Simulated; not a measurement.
Ionisation ladder of fermium, from Fm I to Fm XXII. Each ion is in the ground configuration listed by NIST, and IE = E(next ion) - E(this ion). Method: Dirac Kohn-Sham, PBE, spin-unpolarised, spherical densities, point nucleus; open shells are shared between the two j in proportion to 2j + 1; computed with a radial shooting solver on a logarithmic mesh with Libxc functionals.

\begin{tabular}{lrrrrrrrrr}
species & configuration & E (hartree) & IE, Delta-SCF (eV) & -e(HOMO) (eV) & HOMO & <r> HOMO (bohr) & IE, NIST (eV) & kind & error (eV) \\ \hline
Fm I & [Rn] 5f12 7s2 & -34923.1909 & 6.760 & 3.967 & 5f7/2 & 1.15 & 6.5 & semi-emp. & +0.260 \\
Fm II & [Rn] 5f12 7s1 & -34922.9424 & 12.648 & 9.585 & 7s1/2 & 3.49 & 12.4 & semi-emp. & +0.248 \\
Fm III & [Rn] 5f12 & -34922.4776 & 26.822 & 18.608 & 5f7/2 & 1.13 & 23.2 & semi-emp. & +3.622 \\
Fm IV & [Rn] 5f11 & -34921.4920 & 42.670 & 33.593 & 5f7/2 & 1.08 & 39.3 & semi-emp. & +3.370 \\
Fm V & [Rn] 5f10 & -34919.9239 & 59.933 & 50.143 & 5f7/2 & 1.04 & 55 & theory & +4.933 \\
Fm VI & [Rn] 5f9 & -34917.7214 & 78.400 & 67.984 & 5f7/2 & 1.01 & 74 & theory & +4.400 \\
Fm VII & [Rn] 5f8 & -34914.8402 & 97.932 & 86.950 & 5f7/2 & 0.977 & 93 & theory & +4.932 \\
Fm VIII & [Rn] 5f7 & -34911.2413 & 118.43 & 106.93 & 5f7/2 & 0.952 & 120 & theory & -1.6 \\
Fm IX & [Rn] 5f6 & -34906.8890 & 139.82 & 127.83 & 5f7/2 & 0.929 & 136 & theory & +3.8 \\
Fm X & [Rn] 5f5 & -34901.7506 & 162.05 & 145.80 & 6p3/2 & 1.37 & 162 & theory & 0.0 \\
Fm XI & [Rn] 5f4 & -34895.7955 & 179.50 & 164.13 & 6p3/2 & 1.34 & 185 & theory & -5.5 \\
Fm XII & [Hg] 5f7 6p2 & -34889.1991 & 192.37 & 175.11 & 6p3/2 & 1.35 & 209 & theory & -16.6 \\
Fm XIII & [Hg] 5f6 6p2 & -34882.1297 & 216.02 & 194.00 & 6p3/2 & 1.32 & 237 & theory & -21.0 \\
Fm XIV & [Hg] 5f5 6p2 & -34874.1910 & 231.18 & 213.41 & 6p3/2 & 1.30 & 257 & theory & -25.8 \\
Fm XV & [Hg] 5f5 6p1 & -34865.6953 & 249.19 & 230.98 & 6p3/2 & 1.28 & 276 & theory & -26.8 \\
Fm XVI & [Hg] 5f5 & -34856.5377 & 281.86 & 267.71 & 5f7/2 & 0.856 & 300 & theory & -18.1 \\
Fm XVII & [Hg] 5f4 & -34846.1795 & 307.90 & 293.35 & 5f7/2 & 0.841 & 326 & theory & -18.1 \\
Fm XVIII & [Hg] 5f3 & -34834.8645 & 334.57 & 319.65 & 5f7/2 & 0.827 & 351 & theory & -16.4 \\
Fm XIX & [Hg] 5f2 & -34822.5691 & 361.87 & 346.59 & 5f7/2 & 0.813 & 377 & theory & -15.1 \\
Fm XX & [Hg] 5f1 & -34809.2705 & 389.78 & 374.13 & 5f7/2 & 0.801 & 402 & theory & -12.2 \\
Fm XXI & [Hg] & -34794.9464 & 436.54 & 425.44 & 6s1/2 & 1.02 & 430 & theory & +6.5 \\
Fm XXII & [Xe] 4f14 5d10 6s1 & -34778.9038 & 458.90 & 447.68 & 6s1/2 & 1.01 & 453 & theory & +5.9 \\
\end{tabular}

Reference values: NIST Atomic Spectra Database (exp. = measured, semi-emp. = semi-empirical, theory = theoretical value adopted there). The ionisation energy per charge of the ion left behind rises most, in proportion, at Fm III ([Rn] 5f12), from 6.324 to 8.941 eV. Against the entries that are not theoretical the mean signed error is +7.5 % and the largest +15.6 %. Spin polarisation and multiplet splitting are left out, so open shells lie too high by an amount that depends on their filling. Sharing an open shell by 2j + 1 raises it above the true ground level by a part of the spin-orbit splitting, which enters the differences from NIST.

Beside tabulated values, note that spin-unpolarised runs miss the spin-polarisation part of the exchange energy of open shells.

Cost: 23 timed runs behind this needed 0.19 to 0.26 s of wall time each (median 0.23 s), on one thread (processor not recorded).
